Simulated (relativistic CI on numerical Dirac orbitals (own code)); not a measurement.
Radial Dirac CI calculation of Yb²⁴⁺: levels, rates and radial parameters.

Command:

```sh
python run_levels.py task.json out
```

Input:

```
atom Yb  Z=70  charge=24  electrons=46
nucleus A=174  rms_radius_fm=5.3108
hamiltonian dirac-coulomb  breit=on  qed=on  c_scale=1
orbitals kli  potential=per-configuration
slater_scale 1
correlation none
mixing on
configurations
  [Kr] 4d10
  [Kr] 4d9 4f
  [Kr] 4d8 4f2
  [Ar] 3d10 4s2 4p5 4d10 4f
  [Kr] 4d9 5s
  [Ar] 3d10 4s 4p6 4d10 4f
  [Ar] 3d10 4s2 4p4 4d10 4f2
  [Kr] 4d9 5p
  [Kr] 4d8 4f 5s
  [Kr] 4d8 4f 5p
  [Kr] 4d9 5d
  [Ar] 3d10 4s2 4p5 4d9 4f2
  [Kr] 4d8 5s2
  [Ar] 3d10 4p6 4d10 4f2
  [Ar] 3d10 4s2 4p5 4d10 5s
  [Kr] 4d8 5s 5p
  [Ar] 3d10 4s2 4p5 4d9 4f 5s
  [Kr] 4d9 5f
  [Kr] 4d8 5p2
  [Ar] 3d10 4s 4p6 4d9 4f2
  [Ar] 3d10 4s2 4p5 4d10 5p
  [Kr] 4d9 6s
  [Ar] 3d10 4s2 4p5 4d9 4f 5p
  [Kr] 4d9 5g
  [Kr] 4d9 6p
  [Ar] 3d10 4s2 4p5 4d9 5s2
  [Ar] 3d10 4s 4p6 4d9 4f 5s
  [Ar] 3d10 4s2 4p5 4d10 5d
  [Kr] 4d9 6d
  [Ar] 3d10 4s 4p6 4d10 5s
  [Ar] 3d10 4s2 4p5 4d9 5s 5p
  [Ar] 3d10 4s2 4p4 4d10 4f 5s
  [Ar] 3d10 4s 4p6 4d9 4f 5p
  [Kr] 4d9 6f
  [Ar] 3d10 4s2 4p5 4d9 5p2
  [Ar] 3d10 4s 4p5 4d10 4f2
  [Ar] 3d10 4s 4p6 4d10 5p
  [Kr] 4d9 7s
  [Ar] 3d10 4s 4p6 4d9 5s2
  [Ar] 3d10 4s2 4p4 4d10 4f 5p
end
```

Hardware: one thread of Neoverse-V1, on a shared host. Rates were computed among at most 60 levels.

Q: How large is the problem, and how long does it take?

A: 4390 determinants at the lowest M give 4390 levels; 320 SCF iterations in all; about 5.2 s of CPU and 0.18 GiB at the peak.
